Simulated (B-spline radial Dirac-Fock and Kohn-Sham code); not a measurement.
**How the binding energies of Es add up**

System: atomic einsteinium, [Rn] 5f10 6d1 7s2 (not the ground configuration); nuclear rms radius 5.8505 fm (A = 252).

Model: ΔSCF Dirac-Fock with Breit, self-energy and vacuum polarisation, finite nucleus, configuration average. Program: a radial finite-basis atomic code. Correlation energy is missing from these numbers. Energies are counted from the vacuum level.

All terms are in eV, carry their sign (relaxation lowers the binding energy) and add up to the binding energy; ⟨r⟩ is the mean radius of the orbital in the initial state.

```
subshell  −ε (Koopmans)  relaxation    Breit  self-energy  vacuum polarisation  binding energy  ⟨r⟩ (bohr)
      1s       139474.0     -115.19  -622.25      -463.35               129.65        138402.8       0.012
      2s        27011.4      -70.23   -80.38       -79.88                21.85         26802.8       0.050
   2p1/2        26091.6      -76.66  -133.27       -10.16                 3.37         25874.9       0.040
   2p3/2        20537.0      -68.94   -66.62        -7.45                -0.62         20393.4       0.052
      3s         7071.3      -41.71   -16.43       -18.78                 5.18          6999.6       0.131
   3p1/2         6650.7      -43.54   -27.58        -2.90                 0.89          6577.6       0.123
   3p3/2         5334.7      -39.25   -12.87        -2.04                -0.20          5280.3       0.143
   3d3/2         4684.2      -43.28   -11.84         1.11                -0.22          4630.0       0.123
   3d5/2         4431.2      -41.94    -7.85         0.49                -0.21          4381.6       0.129
      4s         1929.0      -21.71    -3.95        -5.13                 1.43          1899.7       0.284
   4p1/2         1733.6      -21.99    -6.75        -0.69                 0.23          1704.4       0.281
   4p3/2         1373.9      -19.71    -2.68        -0.47                -0.07          1350.9       0.318
   4d3/2         1066.1      -20.17    -2.11         0.34                -0.07          1044.1       0.312
   4d5/2         1001.5      -19.52    -1.12         0.19                -0.07           981.0       0.323
   4f5/2          595.8      -20.78    -0.18         0.32                -0.06           575.1       0.307
   4f7/2          578.2      -20.40     0.27         0.26                -0.05           558.3       0.312
      5s          462.2      -10.57    -0.93        -1.34                 0.37           449.8       0.582
   5p1/2          380.0      -10.25    -1.56        -0.14                 0.05           368.1       0.601
   5p3/2          288.5       -8.88    -0.50        -0.08                -0.03           279.0       0.678
   5d3/2          165.6       -7.98    -0.28         0.11                -0.02           157.4       0.745
   5d5/2          151.6       -7.57    -0.07         0.07                -0.02           144.0       0.773
      5f          16.93       -4.95     0.13         0.06                -0.01           12.15       1.106
      6s          74.01       -3.37    -0.17        -0.26                 0.07           70.29       1.286
   6p1/2          46.88       -3.03    -0.24        -0.01                 0.00           43.61       1.419
   6p3/2          30.94       -2.24    -0.05         0.01                -0.01           28.64       1.683
      6d           4.62       -0.57     0.01         0.02                -0.01            4.07       3.186
      7s           6.22       -0.32    -0.01        -0.02                 0.01            5.88       3.904
```

For the deepest level, K (1s), the Breit terms make up -0.450 % of the binding energy, QED -0.241 % and orbital relaxation -0.083 %.

Values without a named source are computed, but for edge energies of neutral atoms, which are taken from tables.
